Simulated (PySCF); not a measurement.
IO₄⁻, singlet: structure and spectrum

All numbers come from PBE0/[I def2-SVPD with ECP28, O def2-SVPD], scalar-relativistic core potentials, density fitting, no spin–orbit coupling, PySCF.

The structure is a minimum.

```xyz
5
charge -1 multiplicity 1, angstrom
I     0.0000    0.0000    0.0000
O     1.0511    1.0511   -1.0511
O     1.0511   -1.0511    1.0511
O    -1.0511    1.0511    1.0511
O    -1.0511   -1.0511   -1.0511
```

```json
{
  "Point group": "Td",
  "Bond lengths": "I–O 1.821 Å (×4)",
  "Bond angles": "O–I–O 109.5° (×6)",
  "Dipole moment about the centre of mass": "0.00 D",
  "Principal quadrupole moments (Buckingham, traceless) about the centre of mass": "0.00, 0.00, 0.00 D Å",
  "Principal polarisabilities": "59.6, 59.6, 59.6 bohr³",
  "Rotational constants": "0.1192, 0.1192, 0.1192 cm⁻¹",
  "Rotational symmetry number": "12",
  "Zero-point energy": "27.7 kJ/mol",
  "Lowest empty level": "1.66 eV",
  "Entropy at 298.15 K and 1 bar": "299.3 J/(mol K)",
  "Heat capacity Cp at 298.15 K": "79.7 J/(mol K)",
  "Highest occupied level": "-4.14 eV",
  "Enthalpy at 298.15 K above 0 K": "16.54 kJ/mol"
}
```

Harmonic modes (masses in u: I 126.904, O 15.995):
```
symmetry  ω (cm⁻¹)  IR (km/mol, summed over degenerate members)  μ (u)
       e       246                                          0.0  15.99
      t2       309                                          155  18.97
      a1       769                                          0.0  15.99
      t2       815                                          382  18.51
```

In Td the vibrations span e + 2t2 + a1. The a1, e modes carry no infrared intensity, as symmetry demands.

Charges (e); Mulliken and Löwdin values are unreliable with diffuse functions:
```csv
atom,Mulliken,Löwdin,polar tensor,Mayer order to I1
I1,2.74,2.25,2.04,–
"O2,3,4,5",-0.93,-0.81,-0.76,1.11
```

Mulliken populations on I1 (electrons outside its core potential): s 3.13, p 8.37, d 10.77.

Outer orbital energies (eV). occupied: -5.24, -5.24, -4.94, -4.94, -4.94, -4.14, -4.14, -4.14; empty: 1.66, 4.18, 4.18, 4.18.

Counting electrons, iodine keeps none of its valence electrons outside its bonds, so the VSEPR class is AX4 and the expected shape is tetrahedral (Td), as computed.

Only a few start shapes were tried, so a lower isomer may exist. The lowest empty level of this anion is unbound, so it and the gap depend on the basis.

The final relaxation and frequency run took 37 s on 4 threads of a shared Intel Xeon Platinum 8259CL @ 2.50GHz (Skylake/Cascade Lake) host, with 127 basis functions and 6 gradients; the process peaked at 1.6 GiB.
